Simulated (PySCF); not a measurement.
B3LYP has the VWN-RPA correlation part, as in Gaussian. 

Cartesian coordinates (Å):
```xyz
17

Mo     0.0674     0.0859     0.0133
Cl     2.3116    -0.2324     0.9293
N     -0.4203    -1.5956     0.9889
H     -0.5555    -1.6013     2.0046
H      0.0140    -2.4774     0.7051
N      0.6898    -1.0471    -1.4876
H      0.1258    -1.5470    -2.1780
H      1.6756    -1.3212    -1.5345
N      0.8034     1.9152    -0.1037
H      1.6300     2.2188     0.4168
H      0.3345     2.6908    -0.5787
N     -1.3099     0.5178    -1.3391
H     -1.1862     0.3723    -2.3433
H     -2.2341     0.8938    -1.1228
N     -1.2372     0.7735     1.3385
H     -2.0438     0.2317     1.6648
H     -1.3914     1.7733     1.4926
```
Charge 0, multiplicity 1.

**Question.** Predict the dipole moment, total energy, LUMO, charge on the central atom (Mulliken) and HOMO from B3LYP-D3(BJ)/def2-TZVP // TPSS-D3(BJ)/def2-SVP in PySCF 2.14.0.

**Answer.** 
- dipole moment = 4.41 D
- total energy = -808.5118 Ha
- LUMO = -2.86 eV
- charge on the central atom (Mulliken) = 1.62 e
- HOMO = -6.33 eV
